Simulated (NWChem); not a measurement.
System: AlPH₆O; SMILES of its parts P.[AlH2][OH]

Here is an NWChem input.

```
start job
memory heap 200 mb stack 900 mb global 1100 mb
geometry units angstroms noautoz
  Al    -0.620769     0.953515    -0.097303
  H     -1.319222     0.913160     1.343582
  H     -1.475006     0.844872    -1.439999
  O      0.913763     1.726940    -0.265675
  H      1.387129     2.104981     0.476669
  P      0.055548    -1.561676    -0.172208
  H      0.874767    -2.165248     0.817388
  H      0.753187    -2.019185    -1.318968
  H     -0.994132    -2.515989    -0.176031
end
basis spherical
  Al library def2-svp
  H library def2-svp
  O library def2-svp
  P library def2-svp
end
dft
  xc b3lyp
  iterations 150
  vectors input atomic output neutral.movecs
end
task dft energy
charge 1
dft
  odft
  mult 2
  vectors input atomic output cation.movecs
end
task dft energy
```

Output (shortened):

```
             Northwest Computational Chemistry Package (NWChem) 7.3.0
             --------------------------------------------------------

 C1  symmetry detected

                             Geometry "geometry" -> ""
                             -------------------------

 Output coordinates in angstroms (scale by  1.889725989 to convert to a.u.)

  No.       Tag          Charge          X              Y              Z
 ---- ---------------- ---------- -------------- -------------- --------------
    1 Al                  13.0000    -0.64788707     0.92704020    -0.00270147
    2 H                    1.0000    -1.44952985     0.86523828     1.38263751
    3 H                    1.0000    -1.39382860     0.77108960    -1.40398922
    4 O                    8.0000     0.85926312     1.76728656    -0.06441187
    5 H                    1.0000     1.25870362     2.17120437     0.70718562
    6 P                   15.0000     0.14258928    -1.55577016    -0.00166735
    7 H                    1.0000     0.91147902    -2.11527564     1.05212644
    8 H                    1.0000     0.94345019    -1.98935471    -1.08872732
    9 H                    1.0000    -0.86068660    -2.55616467    -0.07380870

 Effective nuclear repulsion energy (a.u.)     144.1562891491

                                 NWChem DFT Module
                                 -----------------

 Summary of "ao basis" -> "ao basis" (spherical)
 ------------------------------------------------------------------------------
       Tag                 Description            Shells   Functions and Types
 ---------------- ------------------------------  ------  ---------------------
 Al                         def2-svp                 8       18   4s3p1d
 H                          def2-svp                 3        5   2s1p
 O                          def2-svp                 6       14   3s2p1d
 P                          def2-svp                 8       18   4s3p1d

            General Information
            -------------------
          SCF calculation type: DFT
          Wavefunction type:  closed shell.
          No. of atoms     :     9
          No. of electrons :    42
           Alpha electrons :    21
            Beta electrons :    21
          Charge           :     0
          Spin multiplicity:     1
          Use of symmetry is: off; symmetry adaption is: off
          Maximum number of iterations: 150
          AO basis - number of functions:    80
                     number of shells:    40
          Convergence on energy requested:  1.00D-06
          Convergence on density requested:  1.00D-05
          Convergence on gradient requested:  5.00D-04

              XC Information
              --------------
                         B3LYP Method XC Potential
                     Hartree-Fock (Exact) Exchange  0.200
                        Slater Exchange Functional  0.800 local
                    Becke 1988 Exchange Functional  0.720 non-local
              Lee-Yang-Parr Correlation Functional  0.810
                  VWN I RPA Correlation Functional  0.190 local

             Grid Information
             ----------------
          Grid used for XC integration:  medium
          Radial quadrature: Mura-Knowles
          Angular quadrature: Lebedev.
          Tag              B.-S. Rad. Rad. Pts. Rad. Cut. Ang. Pts.
          ---              ---------- --------- --------- ---------
          Al                  1.25       88          10.0       590
          H                   0.35       45          12.0       434
          O                   0.60       49          12.0       434
          P                   1.00       88          11.0       590
          Grid pruning is: on
          Number of quadrature shells:   495
          Spatial weights used:  Erf1

      Superposition of Atomic Density Guess
      -------------------------------------

 Sum of atomic energies:        -660.01590546

      Non-variational initial energy
      ------------------------------

 Total energy =    -660.669487
 1-e energy   =   -1200.503241
 2-e energy   =     395.677465
 HOMO         =      -0.330042
 LUMO         =       0.031540

   convergence    iter        energy       DeltaE   RMS-Dens  Diis-err
 ---------------- ----- ----------------- --------- --------- ---------
 d= 0,ls=0.0,diis     1   -662.3557758163 -8.07D+02  2.18D-02  7.01D-01
 d= 0,ls=0.0,diis     2   -662.2345594611  1.21D-01  1.44D-02  2.01D+00
 d= 0,ls=0.0,diis     3   -662.4417951171 -2.07D-01  1.92D-03  2.70D-02
 d= 0,ls=0.0,diis     4   -662.4445927397 -2.80D-03  5.88D-04  1.37D-03
 d= 0,ls=0.0,diis     5   -662.4448191477 -2.26D-04  1.07D-04  4.22D-05
  Resetting Diis
 d= 0,ls=0.0,diis     6   -662.4448253536 -6.21D-06  2.13D-05  2.24D-06
 d= 0,ls=0.0,diis     7   -662.4448257217 -3.68D-07  7.55D-06  9.97D-08

         Total DFT energy =     -662.444825721749
      One electron energy =    -1203.460898181989
           Coulomb energy =      449.640084394077
    Exchange-Corr. energy =      -52.780301082954
 Nuclear repulsion energy =      144.156289149118

 Numeric. integr. density =       42.000012677580

                       DFT Final Molecular Orbital Analysis
                       ------------------------------------

 Vector   19  Occ=2.000000D+00  E=-3.037633D-01
              MO Center=  1.1D-02,  1.3D+00, -4.4D-01, r^2= 2.7D+00
   Bfn.  Coefficient  Atom+Function         Bfn.  Coefficient  Atom+Function
  ----- ------------  ---------------      ----- ------------  ---------------
    33      0.338999  4 O  py                34     -0.286826  4 O  pz
    24      0.260731  3 H  s                 36      0.244262  4 O  py
    37     -0.212232  4 O  pz                13     -0.180089  1 Al pz
     8     -0.148241  1 Al px                32      0.130329  4 O  px
    10     -0.118838  1 Al pz                 5      0.099582  1 Al px

[...]
```

Level: B3LYP/def2-SVP, vertical spin-unrestricted ions. Structure relaxed at the PBE0/def2-SVP level. B3LYP is NWChem's, with the RPA form of VWN correlation.
